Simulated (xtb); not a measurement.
BiCl3, charge +2, singlet, geometry from GFN2-xTB of the parent state (such geometries of metal compounds can be far from the true shape) (a state made from the parent by changing its charge).

Here is a job for xtb.
```
$ xtb mol.xyz --gfn 1 --chrg 2 --uhf 0 --json

# file mol.xyz
4

Bi    -0.00429499    -0.00067859     0.52337335
Cl    -1.83836082    -0.99665658    -0.86820175
Cl     0.06559027     2.09816710    -0.84856458
Cl     1.79374020    -1.09819741    -0.83852708
```

Q: What does this run give for the HOMO-LUMO gap, partial charges in atom order, total energy?

A: 
```yaml
HOMO-LUMO gap: 0.07 eV
partial_charges_in_atom_order: Bi1 1.03, Cl2 0.32, Cl3 0.32, Cl4 0.32
total_energy: -13.7976 Eh
```

xtb's default electronic smearing spreads the electrons over nearly degenerate levels here: the orbital labelled LUMO holds 0.58 electrons. So this is not a clean closed-shell singlet, and the gap is only the spacing between two partly filled levels.
